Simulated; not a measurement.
Reactions of H6InNSi (`N[SiH2][InH2]`).

Gas-phase electronic energies from the program, PBE0-D4/def2-TZVP geometries. CCSD(T)/CBS adds triple-zeta CCSD(T) − MP2 to the extrapolated MP2 energy (def2 sets, frozen cores). This one scheme is used for every species. Double bonds are as drawn, so ΔE can hold a change between cis and trans. Functionals use def2-TZVPP. def2 core potentials past Kr. For In outer-core shells are correlated without core-valence functions, which leaves a few kJ/mol of doubt a bond. Each species was taken in one conformer, which may not be the lowest.

```tsv
reaction	PBE-D4 (kJ/mol)	PBE0-D4 (kJ/mol)	r2SCAN-D4 (kJ/mol)
`N[SiH2][InH2]` + SiH₄ → `[SiH3][SiH2][InH2]` + NH₃	5	9	16
`N[SiH2][InH2]` + H₂ → `[SiH3][InH2]` + NH₃	11	9	14
`N[SiH2][InH2]` → `[NH2][InH2]` + `[SiH2]`	285	297	298
`N[SiH2][InH2]` + `C/N=C\N` → `N/C=N/[SiH2]N` + `[CH3][InH2]`	-83	-87	-96
`N[SiH2][InH2]` + `C=N` → `C=N[SiH2]N` + `[InH3]`	-16	-20	-28
`N[SiH2][InH2]` + `O=C[SiH](F)[SiH3]` → `N[SiH2][SiH](F)[SiH3]` + `O=[CH][InH2]`	30	36	34
`N[SiH2][InH2]` + `[AlH2][SH]` → `N[SiH2][S][AlH2]` + `[InH3]`	-48	-52	-56
`N[SiH2][InH2]` + `C[S][AlH][OH]` → `C[S][AlH][O][InH2]` + `N[SiH3]`	-20	-20	-33
`N[SiH2][InH2]` + BH₃ → `B[SiH2][InH2]` + NH₃	-12	5	5
`N[SiH2][InH2]` + PH₃ → `N[SiH2]P` + `[InH3]`	5	3	1
```

Problem. Give the CCSD(T)/CBS values in the same order. (Estimate.)

Solution. The calculation gave: 21, 14, 274, -98, -24, 41, -52, -40, 19, 6 kJ/mol.

Largest T1 diagnostic: 0.017, for `O=[CH][InH2]`.

Wall times of runs on species here (2 to 13 atoms): PBE-D4/def2-TZVPP single point (26 runs), 0.1 to 4.1 s each; r2SCAN-D4/def2-TZVPP single point (26 runs), 0.2 to 8.5 s each; PBE0-D4/def2-TZVP relaxation (26 runs), 0.15 s to 3.4 min each; PBE0-D4/def2-TZVP vibrational analysis (23 runs), 0.15 s to 3.6 min each. They ran on 2 to 4 threads of various AMD EPYC, Arm Neoverse and Intel Xeon processors (where recorded). Some hosts were shared with other jobs. The program was a development build.
